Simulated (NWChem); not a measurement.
System: GaH₄SF; SMILES of its parts S.[F][GaH2]

Excerpt of the output:

```
             Northwest Computational Chemistry Package (NWChem) 7.3.0
             --------------------------------------------------------

 C1  symmetry detected

                             Geometry "geometry" -> ""
                             -------------------------

 Output coordinates in angstroms (scale by  1.889725989 to convert to a.u.)

  No.       Tag          Charge          X              Y              Z
 ---- ---------------- ---------- -------------- -------------- --------------
    1 Ga                  31.0000     0.37802352     0.76378880     0.00903191
    2 H                    1.0000     1.00044668     1.00096302     1.42272067
    3 H                    1.0000     1.00227740     0.95125170    -1.41387935
    4 F                    9.0000    -1.41196703     0.84226732     0.00594923
    5 S                   16.0000     0.01999183    -1.86343909     0.04902895
    6 H                    1.0000    -1.25478506    -1.41553058     0.16685755
    7 H                    1.0000    -0.07883406    -1.97951756    -1.29369439

 Effective nuclear repulsion energy (a.u.)     264.1632727338

                                 NWChem DFT Module
                                 -----------------

 Summary of "ao basis" -> "ao basis" (spherical)
 ------------------------------------------------------------------------------
       Tag                 Description            Shells   Functions and Types
 ---------------- ------------------------------  ------  ---------------------
 Ga                         def2-svp                12       32   5s4p3d
 H                          def2-svp                 3        5   2s1p
 F                          def2-svp                 6       14   3s2p1d
 S                          def2-svp                 8       18   4s3p1d

            General Information
            -------------------
          SCF calculation type: DFT
          Wavefunction type:  closed shell.
          No. of atoms     :     7
          No. of electrons :    60
           Alpha electrons :    30
            Beta electrons :    30
          Charge           :     0
          Spin multiplicity:     1
          Use of symmetry is: off; symmetry adaption is: off
          Maximum number of iterations: 150
          AO basis - number of functions:    84
                     number of shells:    38
          Convergence on energy requested:  1.00D-06
          Convergence on density requested:  1.00D-05
          Convergence on gradient requested:  5.00D-04

              XC Information
              --------------
                        M06-L Method XC Functional
                         M06-L Exchange Functional  1.000
                       M06-L Correlation Potential  1.000

             Grid Information
             ----------------
          Grid used for XC integration:  fine
          Radial quadrature: Mura-Knowles
          Angular quadrature: Lebedev.
          Tag              B.-S. Rad. Rad. Pts. Rad. Cut. Ang. Pts.
          ---              ---------- --------- --------- ---------
          Ga                  1.30      140          10.0       974
          H                   0.35       60          11.0       590
          F                   0.50       70          10.0       590
          S                   1.00      123          10.0       770
          Grid pruning is: on
          Number of quadrature shells:   573
          Spatial weights used:  Erf1

      Superposition of Atomic Density Guess
      -------------------------------------

 Sum of atomic energies:       -2421.61280690

      Non-variational initial energy
      ------------------------------

 Total energy =   -2421.980997
 1-e energy   =   -3901.926604
 2-e energy   =    1215.782334
 HOMO         =      -0.339036
 LUMO         =       0.047573

     ---------------------------------------------
      Total Density - Mulliken Population Analysis
     ---------------------------------------------

    Atom       Charge   Shell Charges
 -----------   ------   -------------------------------------------------------
    1 Ga  31    30.16   2.00  2.00  2.00  0.92  0.21  6.00  5.98  0.61  0.37  8.10  1.83  0.14
    2 H    1     1.18   0.69  0.48  0.01
    3 H    1     1.18   0.69  0.49  0.01
    4 F    9     9.75   1.99  1.16  0.80  3.58  2.21  0.00
    5 S   16    16.15   2.00  1.99  1.18  0.62  5.94  1.73  2.65  0.03
    6 H    1     0.79   0.57  0.19  0.03
    7 H    1     0.79   0.57  0.19  0.03

   convergence    iter        energy       DeltaE   RMS-Dens  Diis-err
 ---------------- ----- ----------------- --------- --------- ---------
 d= 0,ls=0.0,diis     1  -2424.7359445222 -2.69D+03  2.59D-02  6.39D-01
 d= 0,ls=0.0,diis     2  -2424.4339136684  3.02D-01  1.81D-02  4.08D+00
 d= 0,ls=0.0,diis     3  -2424.8188969455 -3.85D-01  1.78D-03  2.10D-02
 d= 0,ls=0.0,diis     4  -2424.8205124390 -1.62D-03  5.80D-04  9.05D-03
 d= 0,ls=0.0,diis     5  -2424.8159400586  4.57D-03  5.75D-04  2.59D-03
  Resetting Diis
 d= 0,ls=0.0,diis     6  -2424.8163659407 -4.26D-04  1.12D-03  1.39D-03
 d= 0,ls=0.0,diis     7  -2424.8168431055 -4.77D-04  8.37D-04  3.86D-04
 d= 0,ls=0.0,diis     8  -2424.8169381960 -9.51D-05  1.18D-04  3.74D-04
 d= 0,ls=0.0,diis     9  -2424.8169610246 -2.28D-05  4.08D-05  2.62D-05
 d= 0,ls=0.0,diis    10  -2424.8169622854 -1.26D-06  1.48D-05  1.29D-06
 d= 0,ls=0.0,diis    11  -2424.8169624432 -1.58D-07  5.23D-06  2.41D-07

         Total DFT energy =    -2424.816962443238
      One electron energy =    -3903.363263501188
           Coulomb energy =     1327.089148257686
    Exchange-Corr. energy =     -112.706119933581
 Nuclear repulsion energy =      264.163272733844

 Numeric. integr. density =       60.000000461062

                       DFT Final Molecular Orbital Analysis
                       ------------------------------------

 Vector   28  Occ=2.000000D+00  E=-3.132607D-01
              MO Center= -5.2D-01,  7.9D-01,  3.8D-02, r^2= 2.7D+00
   Bfn.  Coefficient  Atom+Function         Bfn.  Coefficient  Atom+Function
  ----- ------------  ---------------      ----- ------------  ---------------
    46      0.367788  4 F  px                47     -0.348527  4 F  py
    49     -0.262725  4 F  px                50      0.252748  4 F  py
    12      0.182039  1 Ga px                33      0.173449  2 H  s
    38      0.157601  3 H  s                  4      0.155050  1 Ga s
     9     -0.110005  1 Ga px                 3     -0.102005  1 Ga s

 Vector   29  Occ=2.000000D+00  E=-2.798120D-01
              MO Center= -3.8D-01, -6.0D-01,  3.1D-02, r^2= 3.8D+00
   Bfn.  Coefficient  Atom+Function         Bfn.  Coefficient  Atom+Function
  ----- ------------  ---------------      ----- ------------  ---------------
    68      0.492999  5 S  py                47     -0.396340  4 F  py
    65      0.342781  5 S  py                50      0.289532  4 F  py
    62      0.193573  5 S  py                 4     -0.136287  1 Ga s
    33     -0.110707  2 H  s                 38     -0.100068  3 H  s
    34     -0.078278  2 H  s                 76     -0.078020  6 H  s

 Vector   30  Occ=2.000000D+00  E=-2.614962D-01
              MO Center=  2.5D-01,  8.9D-01, -2.0D-03, r^2= 3.1D+00
   Bfn.  Coefficient  Atom+Function         Bfn.  Coefficient  Atom+Function
  ----- ------------  ---------------      ----- ------------  ---------------
    48      0.362931  4 F  pz                39     -0.290566  3 H  s
    38     -0.285132  3 H  s                 33      0.282783  2 H  s
    34      0.282536  2 H  s                 51     -0.268339  4 F  pz
    14      0.223810  1 Ga pz                11     -0.135750  1 Ga pz
    21      0.126373  1 Ga d  1               8      0.044423  1 Ga pz

 Vector   31  Occ=0.000000D+00  E=-3.119759D-02
              MO Center= -8.9D-02, -1.6D+00, -3.3D-01, r^2= 3.3D+00
   Bfn.  Coefficient  Atom+Function         Bfn.  Coefficient  Atom+Function
  ----- ------------  ---------------      ----- ------------  ---------------
    81      0.806893  7 H  s                 69      0.709100  5 S  pz
    76     -0.583184  6 H  s                 67     -0.476580  5 S  px
    80      0.353333  7 H  s                 75     -0.306978  6 H  s
    16     -0.243552  1 Ga py                66      0.239928  5 S  pz
    60     -0.219613  5 S  s                 39      0.161670  3 H  s

 Vector   32  Occ=0.000000D+00  E=-5.080712D-03
              MO Center=  3.0D-01,  2.2D-01, -1.2D-01, r^2= 5.0D+00
   Bfn.  Coefficient  Atom+Function         Bfn.  Coefficient  Atom+Function
  ----- ------------  ---------------      ----- ------------  ---------------
    16      0.660696  1 Ga py                81      0.541944  7 H  s
    13      0.459778  1 Ga py                69      0.387817  5 S  pz
    67      0.295326  5 S  px                68      0.295695  5 S  py
    60     -0.263703  5 S  s                 76      0.261197  6 H  s
     4     -0.233671  1 Ga s                 80      0.210191  7 H  s

 Vector   33  Occ=0.000000D+00  E= 7.125027D-03
              MO Center= -4.4D-01, -1.1D+00, -2.2D-01, r^2= 4.4D+00
   Bfn.  Coefficient  Atom+Function         Bfn.  Coefficient  Atom+Function
  ----- ------------  ---------------      ----- ------------  ---------------
    60      0.904316  5 S  s                 76     -0.871742  6 H  s
    67     -0.596195  5 S  px                81     -0.574153  7 H  s
    75     -0.349801  6 H  s                 59      0.347535  5 S  s
    16      0.341102  1 Ga py                 4      0.325752  1 Ga s
    69     -0.269914  5 S  pz                68      0.245701  5 S  py

     ---------------------------------------------
      Total Density - Mulliken Population Analysis
     ---------------------------------------------

    Atom       Charge   Shell Charges
 -----------   ------   -------------------------------------------------------
    1 Ga  31    30.27   2.00  2.00  2.00  1.04  0.02  6.00  5.99  0.86  0.27  8.06  1.81  0.24
    2 H    1     1.20   0.71  0.48  0.01
    3 H    1     1.21   0.71  0.49  0.01
    4 F    9     9.48   1.99  1.15  0.82  3.30  2.22  0.00
    5 S   16    16.14   2.00  1.99  1.23  0.63  5.93  1.82  2.50  0.05
    6 H    1     0.84   0.69  0.11  0.03
    7 H    1     0.86   0.71  0.11  0.03

     -------------------------------------------
      Total Density - Lowdin Population Analysis
     -------------------------------------------

    Atom       Charge   Shell Charges
 -----------   ------   -------------------------------------------------------
    1 Ga  31    30.82   2.00  2.00  1.94  0.71  0.31  5.99  5.84  1.01  0.63  7.79  2.01  0.58
    2 H    1     1.11   0.62  0.48  0.02
    3 H    1     1.12   0.62  0.48  0.02
    4 F    9     9.29   1.98  1.04  0.77  3.19  2.31  0.00
    5 S   16    15.72   2.00  1.95  0.96  0.65  5.81  1.88  2.42  0.06
    6 H    1     0.96   0.60  0.28  0.08
    7 H    1     0.98   0.62  0.28  0.08

     Multipole analysis of the density
     ---------------------------------

     L   x y z        total         alpha         beta         nuclear
     -   - - -        -----         -----         ----         -------
     0   0 0 0     -0.000000    -30.000000    -30.000000     60.000000

     1   1 0 0      0.297191      0.148595      0.148595     -0.000000
     1   0 1 0     -1.007733     -0.503866     -0.503866      0.000000
     1   0 0 1     -0.352759     -0.176379     -0.176379      0.000000

     2   2 0 0    -29.117555    -60.920766    -60.920766     92.723977
     2   1 1 0      2.093230     -1.700180     -1.700180      5.493591
     2   1 0 1     -0.226238     -0.014554     -0.014554     -0.197130
     2   0 2 0    -25.388386   -169.565350   -169.565350    313.742314
     2   0 1 1      1.738650     -1.275073     -1.275073      4.288796
     2   0 0 2    -27.211297    -23.900999    -23.900999     20.590701

            General Information
            -------------------
          SCF calculation type: DFT
          Wavefunction type:  closed shell.
          No. of atoms     :     7
          No. of electrons :    60
           Alpha electrons :    30
            Beta electrons :    30
          Charge           :     0
          Spin multiplicity:     1
          Use of symmetry is: off; symmetry adaption is: off
          Maximum number of iterations: 150
          AO basis - number of functions:    84
                     number of shells:    38
          Convergence on energy requested:  1.00D-06
          Convergence on density requested:  1.00D-05
          Convergence on gradient requested:  5.00D-04

              XC Information
              --------------
                        M06-L Method XC Functional
                         M06-L Exchange Functional  1.000
                       M06-L Correlation Potential  1.000

             Grid Information
             ----------------
          Grid used for XC integration:  fine
          Radial quadrature: Mura-Knowles
          Angular quadrature: Lebedev.
          Tag              B.-S. Rad. Rad. Pts. Rad. Cut. Ang. Pts.
          ---              ---------- --------- --------- ---------
          Ga                  1.30      140          10.0       974
          H                   0.35       60          11.0       590
          F                   0.50       70          10.0       590
          S                   1.00      123          10.0       770
          Grid pruning is: on
          Number of quadrature shells:   573
          Spatial weights used:  Erf1

          Convergence Information
          -----------------------
          Convergence aids based upon iterative change in
          total energy or number of iterations.
          Levelshifting, if invoked, occurs when the
          HOMO/LUMO gap drops below (HL_TOL):  1.00D-02
          DIIS, if invoked, will attempt to extrapolate
          using up to (NFOCK): 10 stored Fock matrices.

                    Damping( 0%)  Levelshifting(0.5)       DIIS
                  --------------- ------------------- ---------------
          dE  on:    start            ASAP                start
          dE off:    2 iters        150 iters           150 iters

                            NWChem DFT Gradient Module
                            --------------------------

  charge          =   0.00
  wavefunction    = closed shell

                         DFT ENERGY GRADIENTS

    atom               coordinates                        gradient
                 x          y          z           x          y          z
   1 Ga      0.714361   1.443352   0.017068   -0.005425  -0.003690  -0.000097
   2 H       1.890570   1.891546   2.688552    0.000121   0.000206   0.000057
   3 H       1.894030   1.797605  -2.671845    0.000131   0.000205   0.000014
   4 F      -2.668231   1.591654   0.011242    0.004729  -0.000059   0.000082
   5 S       0.037779  -3.521389   0.092651    0.001679   0.003068   0.001209
   6 H      -2.371200  -2.674965   0.315315   -0.001444   0.000526   0.000417
   7 H      -0.148975  -3.740746  -2.444728    0.000209  -0.000256  -0.001682
```

Level: M06-L/def2-SVP. All runs use the structure optimised with PBE0/def2-SVP.

Question: Write an input that gives this output.

Answer: This is not unique; one that fits is the input that was run:
```
start job
memory heap 200 mb stack 900 mb global 1100 mb
geometry units angstroms noautoz
  Ga     0.397575     0.765522     0.053397
  H      1.267307     0.983955     1.333253
  H      0.774351     0.902812    -1.459449
  F     -1.359274     0.941696     0.357829
  S     -0.084006    -1.837601     0.208133
  H     -1.294001    -1.319398     0.535149
  H     -0.420199    -1.962964    -1.094712
end
basis spherical
  * library def2-svp
end
dft
  xc m06-l
  grid fine
  iterations 150
  mulliken
end
task dft gradient
```
